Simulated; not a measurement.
Values are calculated unless marked as measured or tabulated.
K+, 18 electrons, occupied as [Ar] (the NIST ground configuration). Code: a radial shooting solver on a logarithmic mesh with Libxc functionals. Model: scalar-relativistic Kohn-Sham, PBE, spin-polarised, spherical densities, finite nucleus; Fermi nuclear charge, rms radius 3.4349 fm.

Normalised radial functions P(r) = r R(r), r in bohr:

r             2p       3p
0.008711  0.0157   0.0050
0.01107   0.0247   0.0079
0.01408   0.0386   0.0123
0.0179    0.0598   0.0191
0.02275   0.0920   0.0294
0.02892   0.1399   0.0446
0.03677   0.2098   0.0669
0.04637   0.3049   0.0970
0.05895   0.4391   0.1393
0.07494   0.6147   0.1939
0.09526   0.8312   0.2599
0.1211    1.0767   0.3314
0.154     1.3238   0.3962
0.1957    1.5276   0.4337
0.2488    1.6313   0.4167
0.3138    1.5900   0.3230
0.3989    1.3857   0.1322
0.5071    1.0537  -0.1420
0.6446    0.6788  -0.4519
0.8195    0.3586  -0.7236
1.042     0.1486  -0.8772
1.324     0.0455  -0.8666
1.684     0.0096  -0.7127
2.123     0.0014  -0.4959
2.699     0.0001  -0.2815
3.431     0.0000  -0.1278
4.362     0.0000  -0.0437

2p: eigenvalue -286.28 eV, 0 radial nodes, <r> = 0.351 bohr, 90 % of the charge inside 0.579 bohr. 3p: eigenvalue -24.884 eV, 1 radial node at r = 0.451 bohr, <r> = 1.43 bohr, 90 % of the charge inside 2.22 bohr.

Timing: the calculation behind this took 0.11 s of wall time on one thread of Intel Xeon Platinum 8488C. The host was shared, so the time is rough.
